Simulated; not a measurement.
Results of a calculation; reference values are marked as such.
Q: Species: Cn. Configuration: [Rn] 5f14 6d9 7s2 7p1 (a chosen configuration; the ground configuration is not known). Level of theory: Dirac Kohn-Sham, PBEsol, spin-unpolarised, spherical densities, finite nucleus; open shells fill j = l - 1/2 first; Fermi nuclear charge, rms radius 6.07 fm (estimated from 0.836 A^(1/3) + 0.57 fm) (a radial shooting solver on a logarithmic mesh with Libxc functionals). Some entries of the table are withheld. Estimate them.

orbital  occ.  eigenvalue (hartree)  <1/r> (bohr^-1)  r(max) (bohr)
1s1/2       2             -7029.389            185.8       0.005283
2s1/2       2             -1427.866            49.79        0.03465
2p1/2       2             -1392.690            50.56        0.02256
2p3/2       4             -994.5188            28.75        0.03458
3s1/2       2             -382.2477            17.43        0.09981
3p1/2       2             -364.6313            17.52        0.09066
3p3/2       4             -268.4295            11.71         0.1139
3d3/2       4             -240.3659            11.62        0.08610
3d5/2       6             -223.9174            10.75        0.09179
4s1/2       2             -108.9422            7.408         0.2212
4p1/2       2             -100.2491            7.347         0.2152
4p3/2       4             -72.86348            5.374         0.2578
4d3/2       4             -59.23091            5.207            (1)
4d5/2       6             -54.80599            4.899            (2)
4f5/2       6             -36.90946            4.686         0.2082
4f7/2       8             -35.60844            4.571         0.2128
5s1/2       2             -28.13065              (3)         0.4406
5p1/2       2             -24.23235            3.323         0.4443
5p3/2       4             -16.39271            2.557         0.5245
5d3/2       4                   (4)            2.354         0.5421
5d5/2       6                   (5)            2.226         0.5648
6s1/2       2              -5.05220            1.515         0.8748
6p1/2       2              -3.65029            1.404         0.9180
5f5/2       6              -2.86827            1.851         0.6083
5f7/2       8              -2.63594            1.803         0.6208
6p3/2       4              -2.02990            1.072          1.113
6d3/2       4              -0.45771           0.7997          1.338
7s1/2       2              -0.39758           0.5380          2.047
6d5/2       5              -0.33490           0.7338          1.423
7p1/2       1              -0.13686           0.4124          2.464
7p3/2       0              -0.03914           0.2659          3.514

A: 
(1) 4d3/2 r(max) (bohr): 0.2438
(2) 4d5/2 r(max) (bohr): 0.2548
(3) 5s1/2 <1/r> (bohr^-1): 3.421
(4) 5d3/2 eigenvalue (hartree): -10.68935
(5) 5d5/2 eigenvalue (hartree): -9.57983

The calculation behind this took 0.24 s on one thread (processor not recorded).
